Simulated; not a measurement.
Neutral tennessine, 117 electrons, occupied as [Rn] 5f14 6d10 7s2 7p3 7d2 (a chosen configuration; the ground configuration is not known). Method: scalar-relativistic Kohn-Sham, SOGGA, spin-polarised, spherical densities, point nucleus; open shells are filled with parallel spins first (spin-orbit coupling, left out, can overturn this in heavy ions); computed with a radial shooting solver on a logarithmic mesh with Libxc functionals.

Radial electron density D(r) = 4 pi r^2 rho(r):

r (bohr)  D(r) (e/bohr)   spin D(r)
0.002343          167.0   -0.000211
0.002772          178.6  -0.0000178
0.003279          187.3    0.000305
0.003879          192.4    0.000815
0.004588          193.1     0.00159
0.005471          188.7     0.00280
0.006472          180.4     0.00445
0.007656          169.8     0.00672
0.009057          159.9     0.00971
0.01071           154.6      0.0134
0.01267           157.9      0.0176
0.01511           172.7      0.0219
0.01788           196.5      0.0249
0.02115           223.6      0.0254
0.02502           244.3      0.0220
0.02959           249.4      0.0146
0.03529           235.1     0.00479
0.04174           211.7   -0.000982
0.04938           196.7     0.00320
0.05841           203.9      0.0192
0.0691            229.4      0.0384
0.08174           249.1      0.0433
0.09747           237.9      0.0230
0.1153            201.7   -0.000628
0.1364            174.6     0.00920
0.1613            179.6      0.0555
0.1909            196.4      0.0799
0.2258            184.7      0.0381
0.2692            136.5    -0.00271
0.3185            94.56      0.0611
0.3767            82.95       0.153
0.4457            86.53       0.108
0.5272            80.10    -0.00764
0.6286            60.82      0.0689
0.7436            43.45       0.309
0.8797            32.63       0.364
1.041             25.41       0.119
1.231             18.87     -0.0558
1.456             12.91       0.239
1.736             8.085       0.965
2.054             5.012        1.58
2.43              3.107        1.76
2.874             1.939        1.52
3.4               1.211        1.11
4.022            0.7709       0.754
4.796            0.5092       0.507
5.673            0.3541       0.354
6.711            0.2321       0.232
7.939            0.1317       0.132
9.391           0.06283      0.0628
11.11           0.02513      0.0251
13.25          0.007633     0.00763
15.67          0.001815     0.00181
18.54         0.0003086    0.000309

D(r) has 5 maxima, at r = 0.00430, 0.0284, 0.0851, 0.199, 0.453 bohr, and minima at 0.0111, 0.0510, 0.144, 0.374 bohr, inside which lie 1.76, 10.34, 30.26, 62.95 electrons.

Timing: the run behind this needed 0.52 s of wall time on one thread (processor not recorded).
